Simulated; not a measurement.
Series CuX(PH3): PBE-D4/def2-SVP single points on relaxed structures, gas phase. Binding counts from free atoms in the multiplicity of their measured ground term, without zero-point energy. Names give formal oxidation states. The structures are stationary points that may keep the symmetry of their start.

```json
{"species": "Cu(PH3)F (CuPH3F)", "atoms": "6", "state": "singlet", "geometry": "r2SCAN-D4/def2-TZVP", "HOMO (eV)": "-5.28", "LUMO (eV)": "-1.07", "gap (eV)": "4.21", "binding per atom (eV)": "2.81", "point group (within 0.1 Å)": "C3v"}
{"species": "Cu(PH3)Cl (CuPH3Cl)", "atoms": "6", "state": "singlet", "geometry": "PBE-D4/def2-TZVP", "HOMO (eV)": "-5.28", "LUMO (eV)": "-1.28", "gap (eV)": "4.01", "binding per atom (eV)": "2.71", "point group (within 0.1 Å)": "C3v"}
{"species": "Cu(PH3)Br (CuPH3Br)", "atoms": "6", "state": "singlet", "geometry": "PBE0-D4/def2-TZVP", "HOMO (eV)": "-5.19", "LUMO (eV)": "-1.28", "gap (eV)": "3.91", "binding per atom (eV)": "2.65", "point group (within 0.1 Å)": "C3v"}
{"species": "Cu(PH3)(OH) (CuPOH4)", "atoms": "7", "state": "singlet", "geometry": "B3LYP-D4/def2-TZVP", "HOMO (eV)": "-4.14", "LUMO (eV)": "-0.89", "gap (eV)": "3.25", "binding per atom (eV)": "2.90", "point group (within 0.1 Å)": "–"}
{"species": "Cu(PH3)(CN) (CH3CuNP)", "atoms": "7", "state": "singlet", "geometry": "PBE-D4/def2-SVP", "HOMO (eV)": "-5.96", "LUMO (eV)": "-1.80", "gap (eV)": "4.17", "binding per atom (eV)": "3.62", "point group (within 0.1 Å)": "C3v"}
{"species": "Cu(PH3)(NCS) (CH3CuNPS)", "atoms": "8", "state": "singlet", "geometry": "PBE-D4/def2-SVP", "HOMO (eV)": "-4.65", "LUMO (eV)": "-1.73", "gap (eV)": "2.91", "binding per atom (eV)": "3.66", "point group (within 0.1 Å)": "C3v"}
{"species": "Cu(PH3)(NH2) (CuPNH5)", "atoms": "8", "state": "singlet", "geometry": "PBE-D4/def2-TZVP", "HOMO (eV)": "-3.59", "LUMO (eV)": "-0.87", "gap (eV)": "2.73", "binding per atom (eV)": "2.87", "point group (within 0.1 Å)": "–"}
{"species": "Cu(PH3)(SiH3) (CuSiPH6)", "atoms": "9", "state": "singlet", "geometry": "B3LYP-D4/def2-SVP", "HOMO (eV)": "-5.03", "LUMO (eV)": "-1.33", "gap (eV)": "3.71", "binding per atom (eV)": "2.69", "point group (within 0.1 Å)": "C3"}
{"species": "Cu(PH3)Me (CH6CuP)", "atoms": "9", "state": "singlet", "geometry": "r2SCAN-D4/def2-TZVP", "HOMO (eV)": "-4.59", "LUMO (eV)": "-0.91", "gap (eV)": "3.68", "binding per atom (eV)": "3.12", "point group (within 0.1 Å)": "–"}
{"species": "Cu(PH3)(OMe) (CH6CuOP)", "atoms": "10", "state": "singlet", "geometry": "PBE0-D4/def2-SVP", "HOMO (eV)": "-4.01", "LUMO (eV)": "-1.06", "gap (eV)": "2.95", "binding per atom (eV)": "3.31", "point group (within 0.1 Å)": "–"}
```

Task: Estimate the rows for Cu(PH3)H (CuPH4) (singlet, PBE0-D4/def2-TZVP geometry); Cu(PH3)(SH) (CuPH4S) (singlet, PBE-D4/def2-TZVP geometry); Cu(PH3)(vinyl) (C2H6CuP) (singlet, r2SCAN-D4/def2-SVP geometry); Cu(PH3)(SMe) (CH6CuPS) (singlet, PBE0-D4/def2-SVP geometry).

Result: 
| species | atoms | state | geometry | HOMO (eV) | LUMO (eV) | gap (eV) | binding per atom (eV) | point group (within 0.1 Å) |
| --- | --- | --- | --- | --- | --- | --- | --- | --- |
| Cu(PH3)H (CuPH4) | 6 | singlet | PBE0-D4/def2-TZVP | -4.81 | -1.00 | 3.81 | 2.44 | C3v |
| Cu(PH3)(SH) (CuPH4S) | 7 | singlet | PBE-D4/def2-TZVP | -4.32 | -1.24 | 3.08 | 2.72 | – |
| Cu(PH3)(vinyl) (C2H6CuP) | 10 | singlet | r2SCAN-D4/def2-SVP | -4.69 | -1.19 | 3.51 | 3.49 | – |
| Cu(PH3)(SMe) (CH6CuPS) | 10 | singlet | PBE0-D4/def2-SVP | -3.92 | -1.23 | 2.69 | 3.19 | – |

The gap (eV) runs from 2.69 (Cu(PH3)(SMe)) to 4.21 (Cu(PH3)F).

Run times: 42 of the runs behind this (inputs of 6 to 10 atoms) took 0.35 to 25 s of wall time each (median 2.6 s), on 2 to 4 threads of various AMD EPYC, Arm Neoverse and Intel Xeon processors. For example: PBE-D4/def2-SVP single point (14 runs, 6 to 10 atoms), 0.35 to 1.9 s each on 2 to 4 threads; PBE-D4/def2-TZVP relaxation (3 runs, 6 to 8 atoms), 2.9 to 12 s each on 4 threads; PBE0-D4/def2-TZVP relaxation (2 runs, 6 atoms), 6 to 11 s each on 4 threads; B3LYP-D4/def2-TZVP relaxation (7 atoms), 9 s on 4 threads; r2SCAN-D4/def2-TZVP relaxation (2 runs, 6 to 9 atoms), 6.5 to 13 s each on 2 to 4 threads; r2SCAN-D4/def2-SVP relaxation (10 atoms), 20 s on 4 threads. Launch command of the longest: `dft run in.yaml --threads 4 --pin off --events-out ev --progress --plain --max-ram 3916MiB`. Each time covers all that its run computed. The hosts were shared, so the times are rough. The program was a development build.
